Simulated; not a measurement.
Species: Sg4+. Configuration: [Hg] 5f14 6p5.5 6d2 7s0.5 (fractional occupations, a model configuration).

Calculated with a radial shooting solver on a logarithmic mesh with Libxc functionals: non-relativistic Kohn-Sham, r2SCAN, spin-unpolarised, spherical densities, point nucleus; meta-GGA in the generalised Kohn-Sham scheme; relativity is left out, which matters for an element this heavy.

Energy parts (eV):
| part | energy |
|---|---|
| total | -977609.86 |
| kinetic | 977442.67 |
| electron-nucleus | -2314832.70 |
| Hartree | 374715.39 |
| exchange-correlation | -14935.22 |

Orbitals (lengths in bohr, moments of r in powers of bohr):
orbital  occ.  eigenvalue (eV)      <r>
1s          2        -134974.7  0.01425
2s          2        -24165.08  0.05933
2p          6        -23484.51  0.04996
3s          2        -6424.904   0.1461
3p          6        -6082.149   0.1381
3d         10        -5442.172   0.1190
4s          2        -1784.734   0.3036
4p          6        -1617.872   0.3011
4d         10        -1305.164   0.2932
4f         14        -867.2195   0.2727
5s          2        -443.9758   0.6049
5p          6        -373.0056   0.6225
5d         10        -245.4037   0.6669
5f         14         -87.8160   0.8104
6s          2         -99.1022    1.313
6p        5.5         -77.3219    1.431
6d          2         -43.7032    1.807
7s        0.5         -32.8244    2.864

The highest occupied level is 7s at -32.824 eV. Summed over all electrons, <r^2> = 50.90 bohr^2, which gives a Langevin (diamagnetic) susceptibility term of -40.3 x 10^-6 cm^3/mol. The electron density at the nucleus is 8.637e+05 e/bohr^3. The density falls to 0.001 e/bohr^3 at r = 3.71 bohr.

Run on one thread of a shared host, so times are rough (Intel(R) Xeon(R) Platinum 8375C CPU @ 2.90GHz): 0.14 s of CPU time, 0.14 s wall, 11 iterations on 2554 mesh points.
